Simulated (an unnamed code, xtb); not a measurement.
# Relaxing a trial structure of CH6ClGaSi

The starting geometry of this gas-phase singlet has its atoms placed at random.

```yaml
atoms:
  - { symbol: C, position_ang: [-0.3729, -0.7511, 1.6488] }
  - { symbol: Cl, position_ang: [-0.2415, -2.3830, 0.3795] }
  - { symbol: Ga, position_ang: [1.9656, -0.8711, -0.4150] }
  - { symbol: Si, position_ang: [-0.1648, 0.8753, -0.9435] }
  - { symbol: H, position_ang: [1.3933, -0.0121, -1.7929] }
  - { symbol: H, position_ang: [2.0267, 0.9373, 0.7873] }
  - { symbol: H, position_ang: [0.9501, 1.2245, -1.6894] }
  - { symbol: H, position_ang: [-1.0533, 1.0155, -2.0817] }
  - { symbol: H, position_ang: [1.1262, -0.7869, 1.3532] }
  - { symbol: H, position_ang: [-0.7024, -0.6641, 0.7976] }
```

Q: One run relaxed it with r2SCAN-D4/def2-SVP. What is a likely outcome?

A: It ends as a structure with Cl2 bridging C1 and Ga3, given below by its coordinates. Distances that change by over a tenth: C1–H10 (0.92 → 1.10 Å), Ga3–H9 (1.96 → 2.71 Å). Contacts that open: Ga3–H5 (1.72 → 3.27 Å). Contacts that close: C1–Cl2 (2.07 → 1.85 Å), C1–Ga3 (3.12 → 1.99 Å), C1–H9 (1.53 → 1.10 Å), Ga3–Si4 (2.81 → 2.40 Å), Ga3–H6 (2.17 → 1.56 Å), Si4–H5 (1.98 → 1.50 Å).

The energy falls by 12.29 eV over 31 steps:

```tsv
step	E − E(last) (eV)
1	12.292
4	5.763
8	3.031
11	1.130
14	0.112
18	0.008
21	0.005
24	0.002
28	0.000
31	0.000
```

Final geometry (Å):

```csv
atom,x (Å),y (Å),z (Å)
C,0.0396,-0.8404,1.4968
Cl,0.2254,-2.4367,0.5738
Ga,1.3289,-0.0501,0.2091
Si,0.4417,0.7727,-1.8585
H,1.1304,0.1726,-3.0442
H,2.8357,-0.1642,0.6080
H,0.6217,2.2589,-1.9427
H,-1.0233,0.4870,-1.9745
H,0.3507,-1.0406,2.5300
H,-1.0237,-0.5750,1.4462
```

From the same start GFN2-xTB ends elsewhere, differing in Ga3–H5 (1.57 against 3.27 Å here), Si4–H5 (2.78 against 1.50 Å here).

From so rough a start the end depends on the optimiser's path, so another program may land elsewhere. The end wasn't checked by frequencies. Run with the unnamed code, 110 s on 2 threads of Intel(R) Xeon(R) Platinum 8259CL CPU @ 2.50GHz (Skylake/Cascade Lake), with other jobs on the host.
